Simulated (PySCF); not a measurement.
Isomers of C5H8O2, mass 100.052 u with the commonest isotopes. The calculation used PBE0/def2-SVPD in PySCF (dipole) on a GFN2-xTB geometry, gas phase. One conformer each, none proved a minimum here; rigid rotors.

Question: Order these by rotational constant C, smallest first.
A. `C1OCC12COC2`
B. `[CH2:1]=[C:2]([CH3:3])[C:4](=[O:5])[O:6][CH3:7]` with C1–C2–C4–O5 4°, C2–C4–O6–C7 179° (methyl methacrylate)
C. `[CH3:1][CH2:2][C:3](=[C:4]=[O:5])[O:6][CH3:7]` with C1–C2–C3–C4 97°, C2–C3–O6–C7 179°

Answer: C (1428 MHz), B (1471 MHz), A (1978 MHz).

Question: Order these by out-of-plane moment Σ m c² = (Ia + Ib − Ic)/2, smallest first.
A. `[CH3:1][CH2:2][C:3](=[C:4]=[O:5])[O:6][CH3:7]` with C1–C2–C3–C4 97°, C2–C3–O6–C7 179°
B. `[CH2:1]=[C:2]([CH3:3])[C:4](=[O:5])[O:6][CH3:7]` with C1–C2–C4–O5 4°, C2–C4–O6–C7 179° (methyl methacrylate)
C. `[CH2:1]=[CH:2][CH2:3][O:4][C:5]([CH3:6])=[O:7]` with C1–C2–C3–O4 129°, C2–C3–O4–C5 -85°, C3–O4–C5–C6 180° (allyl acetate)
D. `C1OCC12COC2`

Answer: B (3.28 u·Å²), A (18.70 u·Å²), C (23.46 u·Å²), D (39.83 u·Å²).

Question: Order these by radius of gyration √(Σ m r²/M), largest first.
A. `[CH2:1]=[C:2]([CH3:3])[C:4](=[O:5])[O:6][CH3:7]` with C1–C2–C4–O5 4°, C2–C4–O6–C7 179°
B. `[CH2:1]=[CH:2][CH2:3][O:4][C:5]([CH3:6])=[O:7]` with C1–C2–C3–O4 129°, C2–C3–O4–C5 -85°, C3–O4–C5–C6 180°
C. `[CH3:1][CH2:2][C:3](=[C:4]=[O:5])[O:6][CH3:7]` with C1–C2–C3–C4 97°, C2–C3–O6–C7 179°
D. `C1OCC12COC2`

Answer: B (1.950 Å), C (1.930 Å), A (1.862 Å), D (1.718 Å).

```
       SMILES  point group  Ia (u·Å²)  Ib (u·Å²)  Ic (u·Å²)      κ  μa (D)  μb (D)  μc (D)
C=C(C)C(=O)OC      near Cs     105.56     244.48     343.48  -0.64    0.09    2.00    0.09
  CCC(=C=O)OC           C1     164.91     226.39     353.89  -0.02    0.44    1.23    0.04
  C1OCC12COC2          D2d      79.71     255.46     255.51  -1.00    0.00    0.01    0.00
  C=CCOC(C)=O           C1      85.96     317.83     356.87  -0.92    0.08    1.73    0.44
```

Cost: 4 timed runs behind this (TDDFT PBE0/def2-SVPD; inputs of 15 atoms) took 24 to 38 s of wall time each, on one thread of Arm Neoverse V1 (where recorded). Some hosts were shared, so the times are rough.
